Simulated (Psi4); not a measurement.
The aim was a calculation of fluoromethane (CH3F), singlet, geometry from GFN2-xTB with Psi4 with M06-2X/def2-SVP.

The Psi4 input:
```
memory 2 GB

molecule mol {
0 1
C 
F  1 1.364163
H  1 1.090563 2 108.065533
H  1 1.090563 3 110.839584 2 -118.240998
H  1 1.090563 4 110.839583 3 123.518005
}

set basis def2-svp
set reference rks
set maxiter 2

energy('m06-2x')
print_variables()
```

It wrote (shortened):

```
    Irrep   Nso     Nmo
   -------------------------
     A         43      43
   -------------------------
    Total      43      43
   -------------------------

  ==> Iterations <==

                           Total Energy        Delta E     RMS |[F,P]|

   @DF-RKS iter SAD:  -139.16366403422694   -1.39164e+02   0.00000e+00
   @DF-RKS iter   1:  -139.52209461644850   -3.58431e-01   7.09543e-03 DIIS/ADIIS
   @DF-RKS iter   2:  -139.54862973711940   -2.65351e-02   4.91293e-03 DIIS/ADIIS

PsiException: Could not converge SCF iterations in 2 iterations.

  Failed to converge.

Traceback (most recent call last):
  File "psi4", line 375, in <module>
  File "<string>", line 27, in <module>
  File "site-packages/psi4/driver/driver.py", line 533, in energy
  File "site-packages/psi4/driver/procrouting/proc.py", line 2760, in run_scf
  File "site-packages/psi4/driver/procrouting/proc.py", line 2047, in scf_helper
  File "site-packages/psi4/driver/procrouting/scf_proc/scf_iterator.py", line 93, in scf_compute_energy
  File "site-packages/psi4/driver/procrouting/scf_proc/scf_iterator.py", line 86, in scf_compute_energy
  File "site-packages/psi4/driver/procrouting/scf_proc/scf_iterator.py", line 609, in scf_iterate

psi4.driver.p4util.exceptions.SCFConvergenceError: Could not converge SCF iterations in 2 iterations.

Printing out the relevant lines from the Psithon --> Python processed input file:
    ""","mol")
    core.IO.set_default_namespace("mol")
    core.set_global_option("BASIS", "def2-svp")
    core.set_global_option("REFERENCE", "rks")
    core.set_global_option("MAXITER", 2)
--> energy('m06-2x')
    print_variables()

!-----------------------------------------------------!
!                                                     !
!  Could not converge SCF iterations in 2 iterations. !
!                                                     !
!-----------------------------------------------------!
```

Task: Find the mistake and give the fix.

Result: maxiter is too small. The run doesn't converge: `Could not converge SCF iterations in 2 iterations.`. Mend: leave the default.
```diff
 set reference rks
-set maxiter 2
```
The mended run converges to -139.56750 Eh.
